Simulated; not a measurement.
An input meant for Cu(C2H4)Br (C₂H₄BrCu) (charge 0, singlet; atoms displaced at random, 0.08 Å in each coordinate).

```yaml
crystal:
  periodic: [false, false, false]
  atoms:
    - {symbol: Cu, position_ang: [0.304772, 0.146707, -1.948127]}
    - {symbol: C, position_ang: [-0.577817, 0.898414, 1.232094]}
    - {symbol: C, position_ang: [0.878136, -1.024871, 1.386705]}
    - {symbol: H, position_ang: [-0.173994, 2.889269, 1.467330]}
    - {symbol: H, position_ang: [-2.777603, 0.777694, 1.767166]}
    - {symbol: H, position_ang: [-0.155788, -2.840156, 1.644662]}
    - {symbol: H, position_ang: [2.997739, -0.999188, 1.521269]}
    - {symbol: Br, position_ang: [0.004102, 0.129758, -6.574083]}
basis:
  gaussian: {orbitals: def2-mTZVP}
hamiltonian: {xc: {name: B2PLYP}}
scf: {lower_state_search: off}
```

```sh
$ dft run in.yaml --threads 4 --pin off --events-out ev --progress --plain --max-ram 3916MiB
```

Shortened log:

```
Functional definition: B2PLYP
1180 factors; integrals over basis functions are off by at most 2.5e-4 eV
mean field evaluation 1: about -116757.4350 eV, gradient 7.5e1 eV
mean field evaluation 2: about -116757.4511 eV, gradient 7.5e1 eV
mean field evaluation 4: about -116584.7437 eV, gradient 1.2e2 eV
mean field evaluation 8: about -116770.1511 eV, gradient 1.0e1 eV
mean field evaluation 16: about -116770.4562 eV, gradient 4.1e-4 eV
mean field -116770.45623025 eV, -4291.2351166036 hartree, gradient 4.0e-6 eV, S^2 0.000000; 0 other end points of the search recorded, 0 dependent functions left out
16 core orbitals not correlated: weight in the atoms' cores, before any rotation towards them, 1.000 or more for the frozen orbitals, at most 0.000 for the correlated occupied ones
reference -116770.45645595 eV, -4291.2351248981 hartree; 24, 24 occupied and 79, 79 virtual orbitals, 1180 factors
second order -39.69240313 eV of doubles, -0.00000000 eV of singles
Total energy: -116781.17340480 eV, -4291.6289655039 hartree
Checks for a lower state left out: stability, starts, cluster_reference, orbital_swaps, neighbouring_geometries, increment
```

(1) Something in this input is off. What?

Answers

(1) The coordinates are in bohr but typed as ångström. The run converged. The result belongs to that input, not to the species as meant.

Cost: the calculation behind this (8 atoms in its input) needed 2.2 s of wall time on 4 threads of Arm Neoverse V1. The host was shared with other jobs. The program was a development build.
